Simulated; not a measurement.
Species: Sb III. Configuration: [Kr] 4d10 5s2 5p1.

All-electron calculation, Dirac Kohn-Sham, Wu-Cohen GGA, spin-unpolarised, spherical densities, point nucleus; open shells are shared between the two j in proportion to 2j + 1. Program: a radial shooting solver on a logarithmic mesh with Libxc functionals.

Energy parts (Ry):
| part | energy |
|---|---|
| total | -12963.67666 |
| kinetic | 13680.18741 |
| electron-nucleus | -31416.29087 |
| Hartree | 5111.06997 |
| exchange-correlation | -338.64318 |

Orbitals (lengths in bohr, moments of r in powers of bohr):
orbital      occ.  eigenvalue (Ry)      <r^4>
1s1/2           2        -2226.998  3.126e-06
2s1/2           2        -339.9324  0.0005389
2p1/2           2        -318.1658  0.0003461
2p3/2           4        -299.6547  0.0004096
3s1/2           2        -67.73049    0.02382
3p1/2           2        -58.82664    0.02297
3p3/2           4        -55.41176    0.02619
3d3/2           4        -39.66649    0.02201
3d5/2           6        -38.95677    0.02293
4s1/2           2        -12.27848     0.7425
4p1/2           2         -9.26544     0.9633
4p3/2           4         -8.63140      1.108
4d3/2           4         -3.86414      2.650
4d5/2           6         -3.77200      2.792
5s1/2           2         -2.17175      35.46
5p1/2    0.333333         -1.52686      67.82
5p3/2    0.666667         -1.46110      77.12

The highest occupied level is 5p3/2 at -19.879 eV. Summed over all electrons, <r^2> = 37.73 bohr^2, which gives a Langevin (diamagnetic) susceptibility term of -29.9 x 10^-6 cm^3/mol.

The run behind this needed 0.14 s (wall time) on one thread (processor not recorded).
